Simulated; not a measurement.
**C3H6OZn: where a starting geometry ends**

The starting geometry of this gas-phase singlet was optimised with GFN2-xTB.

```yaml
atoms:
  - { symbol: C, position_ang: [0.8093, -0.9976, -0.8851] }
  - { symbol: C, position_ang: [-0.6246, -0.5640, -0.7463] }
  - { symbol: C, position_ang: [-1.6366, -1.2710, -1.6094] }
  - { symbol: O, position_ang: [-0.9805, 0.2598, 0.1070] }
  - { symbol: Zn, position_ang: [-1.6615, -0.0465, 2.0781] }
  - { symbol: H, position_ang: [1.1169, -0.9454, -1.9281] }
  - { symbol: H, position_ang: [1.4547, -0.3610, -0.2843] }
  - { symbol: H, position_ang: [-1.1823, -2.0739, -2.1815] }
  - { symbol: H, position_ang: [-2.1013, -0.5620, -2.2953] }
  - { symbol: H, position_ang: [-2.4294, -1.6752, -0.9769] }
  - { symbol: H, position_ang: [0.9237, -2.0308, -0.5526] }
```

**Question.** Predict what becomes of its bonds when it is optimised with PBE-D3(BJ)/def2-SVP.

**Answer.** It loosens into C3H6O + Zn, which stay close as a complex. Contacts that open: O4–Zn5 (2.11 → 2.72 Å).

The energy falls by 0.22 eV over 32 steps:

```csv
step,E − E(last) (eV)
1,0.224
4,0.056
8,0.030
11,0.010
15,0.005
18,0.003
22,0.001
25,0.000
29,0.000
32,0.000
```

Final geometry (Å):

```xyz
11

C     0.9577   -0.9651   -1.1263
C    -0.4287   -0.6458   -0.6042
C    -1.5996   -1.2574   -1.3502
O    -0.5945    0.0786    0.3701
Zn   -2.8574   -0.1167    1.8687
H     1.0138   -0.8228   -2.2253
H     1.7111   -0.3382   -0.6164
H    -1.3727   -2.2708   -1.7369
H    -1.8349   -0.6170   -2.2274
H    -2.4894   -1.2758   -0.6910
H     1.1830   -2.0365   -0.9354
```

The end wasn't checked by frequencies. Run with an electronic-structure code, 63 s on 2 threads of Arm Neoverse V1 (shared host).
